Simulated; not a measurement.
Frontier orbitals of C3H5FZn (`F[C@H]1C[C@@H]1[ZnH]`).

Cartesian coordinates in Å:
```
F -2.171 0.655 -0.146
C -1.033 -0.087 -0.314
C 0.104 0.571 -0.987
C 0.154 0.275 0.514
Zn 1.333 -1.015 1.332
H -1.287 -1.121 -0.526
H 0.714 -0.002 -1.677
H -0.052 1.603 -1.277
H -0.038 1.168 1.105
H 2.277 -2.047 1.976
```

Total charge 0; spin multiplicity 1. For Zn the d shell is correlated and the shells below it are frozen. Scalar relativity is left out up to krypton. The structure was optimised at the PBE0-D4/def2-TZVP level. Basis def2-TZVPP.

Orbital energies of one run (eV). Highest occupied ones, from the top: -6.81, -7.69, -8.24, -8.98, -10.24, -10.85, -11.51, -12.61, -13.01, -13.03, -13.10, -13.10, -13.64, -14.10. Empty: -0.72, -0.65, 0.27, 1.81, 2.70, 3.14.

Q: Which functional gave them?
A. r2SCAN
B. r2SCANh
C. ωB97M-V
D. revPBE

A: B. HOMO energies: r2SCANh -6.81, revPBE -6.06, r2SCAN -6.35, ωB97M-V -9.56 eV.

Wall times of runs on this molecule (10 atoms): PBE0-D4/def2-TZVPP single point, 2.8 s; PBE0-D4/def2-TZVP vibrational analysis, 2.4 min. They ran on 4 threads of Intel Xeon at 2.6 GHz. The hosts were shared with other jobs. The program was a development build.
